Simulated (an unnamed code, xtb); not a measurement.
**C6H8P2: 9 structures ranked**

9 gas-phase structures of C6H8P2, from a drawn sample of its isomers (lower ones may exist). Each was relaxed with GFN2-xTB; where two conformers were screened, the lower at r2SCAN-D4/def2-SVP//GFN2-xTB is listed:

A. `CC1=CP=CC(C)=P1`, a singlet
B. `Pc1ccccc1P`, a singlet
C. `CC1=CC(C)=PC=P1`, a singlet
D. `CCC1=PC=PC=C1`, a singlet
E. `CC1=PC=CP=C1C`, a singlet
F. `C=CC1=CP(P)C=C1`, a singlet
G. `CC1=CP=CP=C1C`, a singlet
H. `CC1=PC(C)=PC=C1`, a singlet
I. `CCC1=PC=CP=C1`, a singlet

Make a reasoned guess at their ranking by r2SCAN-D4/def2-SVP//GFN2-xTB single-point energy.

Calculated order at r2SCAN-D4/def2-SVP//GFN2-xTB: G (0.0), C (0.0), H (5.9), D (9.8), A (10.1), E (11.0), I (19.7), B (33.7), F (95.1) kJ/mol. Less than 1 kcal/mol parts G and C; H and D; D and A; A and E, so the order within those pairs means little.

Energies above the lowest of each column, in kJ/mol; the last columns are at r2SCAN-D4/def2-SVP geometries and were run for some of them only (a dash: not run or not comparable):

```json
{"structure": "G", "GFN2-xTB": "54.2", "HF/STO-3G": "9.6", "r2SCAN-D4/def2-SVP//GFN2-xTB": "0.0", "r2SCAN-D4/def2-SVP": "0.0", "CCSD(T)/def2-SVP + ΔMP2/def2-TZVPP": "0.0"}
{"structure": "C", "GFN2-xTB": "56.5", "HF/STO-3G": "5.7", "r2SCAN-D4/def2-SVP//GFN2-xTB": "0.0", "r2SCAN-D4/def2-SVP": "0.4", "CCSD(T)/def2-SVP + ΔMP2/def2-TZVPP": "3.1"}
{"structure": "H", "GFN2-xTB": "65.4", "HF/STO-3G": "15.7", "r2SCAN-D4/def2-SVP//GFN2-xTB": "5.9", "r2SCAN-D4/def2-SVP": "6.2", "CCSD(T)/def2-SVP + ΔMP2/def2-TZVPP": "9.3"}
{"structure": "D", "GFN2-xTB": "67.0", "HF/STO-3G": "10.4", "r2SCAN-D4/def2-SVP//GFN2-xTB": "9.8", "r2SCAN-D4/def2-SVP": "9.6", "CCSD(T)/def2-SVP + ΔMP2/def2-TZVPP": "7.0"}
{"structure": "A", "GFN2-xTB": "52.6", "HF/STO-3G": "0.0", "r2SCAN-D4/def2-SVP//GFN2-xTB": "10.1", "r2SCAN-D4/def2-SVP": "9.3", "CCSD(T)/def2-SVP + ΔMP2/def2-TZVPP": "11.1"}
{"structure": "E", "GFN2-xTB": "55.8", "HF/STO-3G": "7.3", "r2SCAN-D4/def2-SVP//GFN2-xTB": "11.0", "r2SCAN-D4/def2-SVP": "10.4", "CCSD(T)/def2-SVP + ΔMP2/def2-TZVPP": "–"}
{"structure": "I", "GFN2-xTB": "63.6", "HF/STO-3G": "3.6", "r2SCAN-D4/def2-SVP//GFN2-xTB": "19.7", "r2SCAN-D4/def2-SVP": "–", "CCSD(T)/def2-SVP + ΔMP2/def2-TZVPP": "–"}
{"structure": "B", "GFN2-xTB": "0.0", "HF/STO-3G": "10.5", "r2SCAN-D4/def2-SVP//GFN2-xTB": "33.7", "r2SCAN-D4/def2-SVP": "–", "CCSD(T)/def2-SVP + ΔMP2/def2-TZVPP": "–"}
{"structure": "F", "GFN2-xTB": "93.3", "HF/STO-3G": "113.6", "r2SCAN-D4/def2-SVP//GFN2-xTB": "95.1", "r2SCAN-D4/def2-SVP": "–", "CCSD(T)/def2-SVP + ΔMP2/def2-TZVPP": "–"}
```

CCSD(T)/def2-SVP + ΔMP2/def2-TZVPP puts G lowest of those it was run on, with C within 1 kcal/mol; GFN2-xTB picks B, HF/STO-3G picks A. CCSD(T)/def2-SVP + ΔMP2/def2-TZVPP orders those it was run on as G (0.0), C (3.1), D (7.0), H (9.3), A (11.1) kJ/mol. Less than 1 kcal/mol parts G and C; C and D; D and H; H and A, so the order within those pairs means little. Flexible structures stand in one conformer each, not always the lowest. Frequencies (GFN2-xTB) were run for A, C, D, G, H alone. ΔMP2 is the change of the MP2 energy from the smaller to the larger basis.

Over these structures GFN2-xTB departs from r2SCAN-D4/def2-SVP//GFN2-xTB by 23.8 kJ/mol on average once a common shift is removed. The r2SCAN-D4/def2-SVP//GFN2-xTB energy: about 2.2 s on a shared host (unnamed code).

Hardware used for the timed runs behind this: 4 threads of Arm Neoverse V2. The machines were shared, and the unnamed code was a development build.
